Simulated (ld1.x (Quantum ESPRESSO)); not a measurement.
Building the PAW potential for Ho (Z = 67) (PBE, scalar-relativistic).

```json
{
  "Element": "holmium (Ho)",
  "Generator": "ld1.x (Quantum ESPRESSO) 7.5",
  "Type": "PAW",
  "Functional": "PBE",
  "Relativity": "scalar-relativistic",
  "Frozen core": "[Kr] 4d10 5s2",
  "Valence charge": "19",
  "Reference configuration": "4f11 5p6 5d0 6s0 6p0 (charge +2)",
  "Partial waves": "6s (bound, empty): rcut 2.50, rcutus 2.70 bohr; 6s channel at 0.2 Ry: rcut 2.50, rcutus 2.70 bohr; 5p (bound): rcut 2.00, rcutus 2.55 bohr; 6p (bound, empty): rcut 2.00, rcutus 2.55 bohr; 5d (bound, empty): rcut 2.25, rcutus 2.80 bohr; 5d channel at 2.8 Ry: rcut 2.25, rcutus 2.80 bohr; 4f (bound): rcut 0.55, rcutus 0.65 bohr; 4f channel at -0.35 Ry: rcut 0.55, rcutus 0.65 bohr",
  "Local potential": "all-electron potential smoothed inside 0.65 bohr (lloc = -1)",
  "Core correction": "Bessel-smoothed model core, default radius (core density twice the valence density)",
  "Augmentation charge": "BESSEL, radius 0.50 bohr"
}
```

All-electron outer shells of the reference configuration (PBE, scalar-relativistic, ld1.x):

| shell | level (eV) | outermost node (bohr) | outermost maximum (bohr) |
| --- | --- | --- | --- |
| 4d | -173.27 | 0.25 | 0.53 |
| 5s | -64.67 | 0.61 | 1.14 |
| 5p | -40.08 | 0.66 | 1.29 |
| 4f | -17.28 | – | 0.53 |
| 6s | -14.70 | 1.53 | 3.03 |
| 5d | -13.52 | 0.75 | 1.91 |
| 6p | -10.22 | 1.83 | 3.70 |

Calculated quality:

```json
{
 "Ghost test": "ghost state, extra bound levels that the all-electron valence spectrum of the same l lacks: d at -31.7 eV (s, p not tested); a true bound ghost makes a file unfit for plane-wave use (spherical-Bessel basis up to 400 Ry, 20 bohr box)",
 "Configuration tests": "test run stopped at test 4 of 7 (negative rho), 3 before it not solved; not counted: 4f11 5p6 5d0 6s2 6p0 (solver errors, printed error -3615 eV); 4f11 5p6 5d0 6s1 6p0 (solver errors, printed error -3306 eV); 4f10 5p6 5d0 6s0 6p0 (solver errors, printed error -3280 eV)",
 "Lowest eigenvalue of the overlap operator": "-1.24 (p channel); it is negative, so in a basis up to 400 Ry S is not positive definite and the file is unfit for use"
}
```

Note: ghost state, extra bound levels that the all-electron valence spectrum of the same l lacks: d at -31.7 eV (s, p not tested). A true bound ghost makes a file unfit for plane-wave use. Its overlap operator is not positive definite in a basis up to 400 Ry (lowest eigenvalue s -0.31, p -1.24), so the file is unfit for use: the generalised eigenproblem breaks down once the basis is large enough, and its test numbers describe a broken file.

Generation and tests took about 3.1 s on one core of a shared server CPU.
